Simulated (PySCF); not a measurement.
CH$_{3}$Cl$_{2}$Si, charge +1, singlet, geometry from GFN2-xTB (a state made from the parent by changing its charge); PySCF with CASSCF(2,2)/STO-3G.

Here is a job for PySCF.
```python
from pyscf import gto, scf, mcscf
import numpy

mol = gto.Mole()
mol.atom = '''
    C    -2.078149   -0.504970    0.016998
    Si   -0.253510   -0.065700    0.000603
    Cl    1.095915   -1.471763   -0.004347
    Cl    0.282973    1.808429   -0.006601
    H    -2.542640   -0.246722    0.971883
    H    -2.248391   -1.570658   -0.147803
    H    -2.632036    0.043677   -0.748389
'''
mol.basis = 'sto-3g'
mol.charge = 1
mol.spin = 0
mol.verbose = 4
mol.build()

mf = scf.RHF(mol)
mf.kernel()
mc = mcscf.CASSCF(mf, 2, 2)
mc.fix_spin_(ss=0.0)
mc = mc.newton()
mc.kernel()
occ = numpy.linalg.eigvalsh(mc.fcisolver.make_rdm1(mc.ci, mc.ncas, mc.nelecas))[::-1]
ss = mc.fcisolver.spin_square(mc.ci, mc.ncas, mc.nelecas)[0]
print('natural occupations', occ.round(4), ' <S^2>', round(ss, 4))
```

It wrote (shortened):

```
PySCF version 2.14.0

[INPUT] verbose = 4
[INPUT] num. atoms = 7
[INPUT] num. electrons = 56
[INPUT] charge = 1
[INPUT] spin (= nelec alpha-beta = 2S) = 0
[INPUT] symmetry False subgroup None
[INPUT] Mole.unit = angstrom
[INPUT] Symbol           X                Y                Z      unit          X                Y                Z       unit  Magmom
[INPUT]  1 C     -2.078149000000  -0.504970000000   0.016998000000 AA   -3.927132456039  -0.954255001122   0.032121564665 Bohr   0.0
[INPUT]  2 Si    -0.253510000000  -0.065700000000   0.000603000000 AA   -0.479064469838  -0.124155006384   0.001139504853 Bohr   0.0
[INPUT]  3 Cl     1.095915000000  -1.471763000000  -0.004347000000 AA    2.070979205803  -2.781228990268  -0.008214639463 Bohr   0.0
[INPUT]  4 Cl     0.282973000000   1.808429000000  -0.006601000000 AA    0.534741470647   3.417435525721  -0.012474082148 Bohr   0.0
[INPUT]  5 H     -2.542640000000  -0.246722000000   0.971883000000 AA   -4.804893233364  -0.466237008905   1.836592695121 Bohr   0.0
[INPUT]  6 H     -2.248391000000  -1.570658000000  -0.147803000000 AA   -4.248843210937  -2.968113455357  -0.279307190389 Bohr   0.0
[INPUT]  7 H     -2.632036000000   0.043677000000  -0.748389000000 AA   -4.973827189996   0.082537567943  -1.414250244637 Bohr   0.0

nuclear repulsion = 263.630992397962
number of shells = 21
number of NR pGTOs = 105
number of NR cGTOs = 35
basis = sto-3g
ecp = {}

******** <class 'pyscf.scf.hf.RHF'> ********
method = RHF
initial guess = minao
damping factor = 0
level_shift factor = 0
DIIS = <class 'pyscf.scf.diis.CDIIS'>
diis_start_cycle = 1
diis_space = 8
diis_damp = 0
SCF conv_tol = 1e-09
SCF conv_tol_grad = None
SCF max_cycles = 50
direct_scf = True
direct_scf_tol = 1e-13
Set gradient conv threshold to 3.16228e-05
Initial guess from minao.
init E= -1233.76236384943
  HOMO = -0.404883669749807  LUMO = 0.0510631710975877  gap/eV = 12.40695
cycle= 1 E= -1233.6739168238  delta_E= 0.0884  |g|= 0.433  |ddm|=  3.1
  HOMO = -0.632812869209006  LUMO = -0.216307184950377  gap/eV = 11.33370
cycle= 2 E= -1233.76640535697  delta_E= -0.0925  |g|= 0.125  |ddm|=  1.2
  HOMO = -0.648232685974798  LUMO = -0.134071383309762  gap/eV = 13.99104
cycle= 3 E= -1233.77306552435  delta_E= -0.00666  |g|= 0.0197  |ddm|= 0.244
  HOMO = -0.650424297200164  LUMO = -0.130785775742661  gap/eV = 14.14008
cycle= 4 E= -1233.77339109066  delta_E= -0.000326  |g|= 0.00368  |ddm|= 0.068
  HOMO = -0.650141481773836  LUMO = -0.131363870971862  gap/eV = 14.11666
cycle= 5 E= -1233.77340318861  delta_E= -1.21e-05  |g|= 0.00131  |ddm|= 0.0108
  HOMO = -0.65013630684161  LUMO = -0.131437052642004  gap/eV = 14.11453
cycle= 6 E= -1233.77340529011  delta_E= -2.1e-06  |g|= 0.000296  |ddm|= 0.00553
  HOMO = -0.650119102813921  LUMO = -0.131356032282913  gap/eV = 14.11626
cycle= 7 E= -1233.77340538613  delta_E= -9.6e-08  |g|= 4.14e-05  |ddm|= 0.00128
  HOMO = -0.650117461397779  LUMO = -0.131367784834749  gap/eV = 14.11590
cycle= 8 E= -1233.77340538796  delta_E= -1.83e-09  |g|= 7.49e-06  |ddm|= 0.000176
  HOMO = -0.65011768625201  LUMO = -0.131367532339292  gap/eV = 14.11591
cycle= 9 E= -1233.77340538801  delta_E= -4.77e-11  |g|= 1.58e-06  |ddm|= 2.53e-05
  HOMO = -0.65011770376302  LUMO = -0.131367551356339  gap/eV = 14.11591
Extra cycle  E= -1233.77340538801  delta_E= -4.09e-12  |g|= 6.69e-07  |ddm|= 5.37e-06
converged SCF energy = -1233.77340538801

******** <class 'pyscf.mcscf.newton_casscf.CASSCF'> ********
CAS (1e+1e, 2o), ncore = 27, nvir = 6
max_cycle_macro = 50
max_cycle_micro = 10
conv_tol = 1e-07
conv_tol_grad = None
orbital rotation max_stepsize = 0.03
augmented hessian ah_max_cycle = 30
augmented hessian ah_conv_tol = 1e-12
augmented hessian ah_linear dependence = 1e-14
augmented hessian ah_level shift = 1e-08
augmented hessian ah_start_tol = 500
augmented hessian ah_start_cycle = 3
augmented hessian ah_grad_trust_region = 3
kf_trust_region = 3
kf_interval = 5
natorb = False
canonicalization = True
internal_rotation = False
******** <class 'pyscf.fci.addons.SpinPenaltyFCISolver'> ********
max. cycles = 50
conv_tol = 1e-08
davidson only = True
linear dependence = 1e-12
level shift = 0.001
max iter space = 12
nroots = 1
pspace_size = 400
spin = None

WARN: SO-CASSCF (Second order CASSCF) is an experimental feature. Its performance is bad for large systems.

CASCI E = -1233.77344703603  dE = -1233.7734  S^2 = 0.0000000
Set conv_tol_grad to 0.000316228
macro 1 (7 JK  4 micro), CASSCF E = -1233.77346203762  dE = -1.5e-05  |grad|=0.000391  S^2 = 0.0000000
macro 2 (7 JK  4 micro), CASSCF E = -1233.773497772  dE = -3.573e-05  |grad|=0.000446  S^2 = 0.0000000
macro 3 (11 JK  7 micro), CASSCF E = -1233.7736957911  dE = -0.000198  |grad|=0.00215  S^2 = 0.0000000
macro 4 (11 JK  7 micro), CASSCF E = -1233.77462856761  dE = -0.0009328  |grad|=0.00403  S^2 = 0.0000000
macro 5 (21 JK  16 micro), CASSCF E = -1233.77958513594  dE = -0.004957  |grad|=0.0336  S^2 = 0.0000000
macro 6 (20 JK  15 micro), CASSCF E = -1233.78595956097  dE = -0.006374  |grad|=0.0601  S^2 = 0.0000000
macro 7 (11 JK  6 micro), CASSCF E = -1233.78660036352  dE = -0.0006408  |grad|=0.00374  S^2 = 0.0000000
macro 8 (6 JK  2 micro), CASSCF E = -1233.78677435136  dE = -0.000174  |grad|=0.00321  S^2 = 0.0000000
macro 9 (5 JK  1 micro), CASSCF E = -1233.78677435136  dE = -9.095e-13  |grad|=0.003  S^2 = 0.0000000
macro 10 (5 JK  1 micro), CASSCF E = -1233.78677435136  dE = 4.547e-13  |grad|=0.003  S^2 = 0.0000000
macro 11 (5 JK  1 micro), CASSCF E = -1233.78677435136  dE = 4.547e-13  |grad|=0.003  S^2 = 0.0000000
macro 12 (4 JK  1 micro), CASSCF E = -1233.78681413392  dE = -3.978e-05  |grad|=0.003  S^2 = 0.0000000
macro 13 (4 JK  1 micro), CASSCF E = -1233.78681414019  dE = -6.274e-09  |grad|=5.56e-05  S^2 = 0.0000000
newton CASSCF converged in 13 macro (25 KF 92 Hx) steps
CASSCF canonicalization
Density matrix diagonal elements [1.97725249 0.02274751]
CASSCF energy = -1233.78681414019
CASCI E = -1233.78681414019  E(CI) = -2.12271519174442  S^2 = 0.0000000
natural occupations [1.9773 0.0227]  <S^2> 0.0
```
